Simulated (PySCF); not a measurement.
Constitutional and geometric isomers with formula CH8Si3. All species are isolated molecules in the gas phase. One relaxed conformer stands for each flexible species; it need not be the lowest. Strings in code marks are SMILES.

The HOMO–LUMO gap from two functionals at the same geometries (PBE0-D3(BJ)/def2-TZVP), both in PySCF: PBE-D3(BJ)/def2-TZVP and ωB97X-D3(BJ)/def2-TZVP. 

```json
[
 {"species": "`[SiH2]1[Si@H]([SiH3])C1`", "ωB97X-D3(BJ)/def2-TZVP (eV)": "10.33"},
 {"species": "`[SiH3][SiH2]C=[SiH2]` (Si–C–Si–Si torsion 0°)", "ωB97X-D3(BJ)/def2-TZVP (eV)": "9.45"},
 {"species": "`[SiH3][Si]([SiH3])=C`", "ωB97X-D3(BJ)/def2-TZVP (eV)": "9.09"},
 {"species": "`C=[SiH][SiH2][SiH3]` (C–Si–Si–Si torsion 111°)", "ωB97X-D3(BJ)/def2-TZVP (eV)": "9.10"},
 {"species": "`[SiH3]/C=[SiH]\\[SiH3]`", "ωB97X-D3(BJ)/def2-TZVP (eV)": "8.98"},
 {"species": "`C[SiH2][SiH]=[SiH2]` (C–Si–Si–Si torsion 105°)", "ωB97X-D3(BJ)/def2-TZVP (eV)": "7.88"},
 {"species": "`C/[SiH]=[SiH]/[SiH3]`", "ωB97X-D3(BJ)/def2-TZVP (eV)": "7.96"},
 {"species": "`C/[SiH]=[SiH]\\[SiH3]`", "ωB97X-D3(BJ)/def2-TZVP (eV)": "7.94"},
 {"species": "`[SiH2]=C([SiH3])[SiH3]`", "ωB97X-D3(BJ)/def2-TZVP (eV)": "9.33"},
 {"species": "`[SiH2]=[SiH]C[SiH3]` (Si–Si–C–Si torsion 71°)", "ωB97X-D3(BJ)/def2-TZVP (eV)": "7.77"}
]
```

**Question.** What does PBE-D3(BJ)/def2-TZVP give for each?

**Answer.** 
- `[SiH2]1[Si@H]([SiH3])C1`: 4.41
- `[SiH3][SiH2]C=[SiH2]` (Si–C–Si–Si torsion 0°): 3.48
- `[SiH3][Si]([SiH3])=C`: 3.21
- `C=[SiH][SiH2][SiH3]` (C–Si–Si–Si torsion 111°): 3.24
- `[SiH3]/C=[SiH]\[SiH3]`: 3.14
- `C[SiH2][SiH]=[SiH2]` (C–Si–Si–Si torsion 105°): 2.54
- `C/[SiH]=[SiH]/[SiH3]`: 2.60
- `C/[SiH]=[SiH]\[SiH3]`: 2.58
- `[SiH2]=C([SiH3])[SiH3]`: 3.40
- `[SiH2]=[SiH]C[SiH3]` (Si–Si–C–Si torsion 71°): 2.46
Over these rows, drawn at random from the members with no instability flagged (it was tested for open shells, ions and some series alone), PBE minus ωB97X-D3(BJ): mean -5.68 eV, from -5.97 eV to -5.31 eV.
